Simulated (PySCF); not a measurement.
**Where the electron goes**

Compound: C4H10SSi.
Numbering: `[CH3:1][CH2:2][S:3][C@H:4]1[CH2:5][SiH2:6]1` (hydrogens: H7, H8, H9 on C1; H10, H11 on C2; H12 on C4; H13, H14 on C5; H15, H16 on Si6)

Structure used (GFN2-xTB), in Å, numbered top down from 1:
```
atom  x, y, z in Å
C1     2.193    0.457    0.354
C2     1.409   -0.834    0.487
S3     0.364   -1.153   -0.976
C4    -1.093   -0.137   -0.675
C5    -2.142   -0.620    0.333
Si6   -1.470    1.098    0.713
H7     2.772    0.642    1.257
H8     1.520    1.298    0.193
H9     2.872    0.394   -0.493
H10    2.079   -1.692    0.545
H11    0.760   -0.831    1.362
H12   -1.493    0.106   -1.654
H13   -1.824   -1.444    0.959
H14   -3.139   -0.787   -0.052
H15   -0.584    1.245    1.853
H16   -2.230    2.268    0.318
```

Theory: PySCF 2.14.0, density-fitted response routines, TDDFT B3LYP/def2-SVPD, vertical, gas phase, core orbitals frozen in the response.

Kohn–Sham orbitals with the atoms that hold most of them (Löwdin shares over 4%, at most four atoms; ? is withheld):

```json
{"orbital": "HOMO-3", "ε (eV)": "-8.95", "atoms": "C4 31%, S3 25%, C5 14%, C2 7%"}
{"orbital": "HOMO-2", "ε (eV)": "-8.70", "atoms": "S3 32%, C5 16%, C2 14%, C4 10%"}
{"orbital": "HOMO-1", "ε (eV)": "-6.86", "atoms": "?"}
{"orbital": "HOMO", "ε (eV)": "-5.80", "atoms": "S3 63%, C4 12%, C2 7%, C5 6%"}
{"orbital": "LUMO", "ε (eV)": "?", "atoms": "?"}
{"orbital": "LUMO+1", "ε (eV)": "0.29", "atoms": "Si6 26%, H16 12%, H15 10%, S3 8%"}
{"orbital": "LUMO+2", "ε (eV)": "0.46", "atoms": "S3 29%, C4 12%, Si6 12%, H15 10%"}
```

Question: Give the leading atoms of the HOMO-1.

Answer: Si6 (bonded to 2 C and 2 H) 25%; C5 (bonded to C, Si and 2 H) 23%; C4 (bonded to C, S, Si and H) 18%; S3 (bonded to 2 C) 16%. By element: carbon 41% or more, silicon 25%, sulfur 16%.

Question: Which atoms hold the LUMO, and with what shares?

Answer: Si6 (bonded to 2 C and 2 H) 36%; S3 (bonded to 2 C) 11%; H16 (bonded to Si) 11%; C4 (bonded to C, S, Si and H) 10%.

Question: What is the LUMO energy, and the HOMO–LUMO gap?

Answer: ε(LUMO) = -0.42 eV; the gap is 5.38 eV (0.1975 hartree).

Question: The HOMO–LUMO gap is 5.38 eV. Where does the response calculation put the lowest singlet, and from which orbitals?

Answer: S1 is at 4.48 eV (f = 0.013), 0.90 eV below the gap, made of HOMO→LUMO (97%). 

Question: One configuration dominates each of S1 and S2. Which, and how do the shares of the two leading atoms of either orbital change from the occupied to the empty one?

Answer: 
- S1 (4.48 eV, f 0.013), HOMO→LUMO (97%): S3 63% → 11%, C4 12% → 10%, Si6 at most 6% → 36%
- S2 (5.24 eV, f 0.0042), HOMO→LUMO+1 (80%): S3 63% → 8%, C4 12% → at most 9%, Si6 at most 6% → 26%, H16 at most 6% → 12%

One conformer stands for the species.

Timing: the TDDFT B3LYP/def2-SVPD run behind this (16 atoms in its input) took 63 s on one thread of Arm Neoverse N1, with a peak memory of 0.84 GiB. The host was shared with other jobs, which can slow a run.
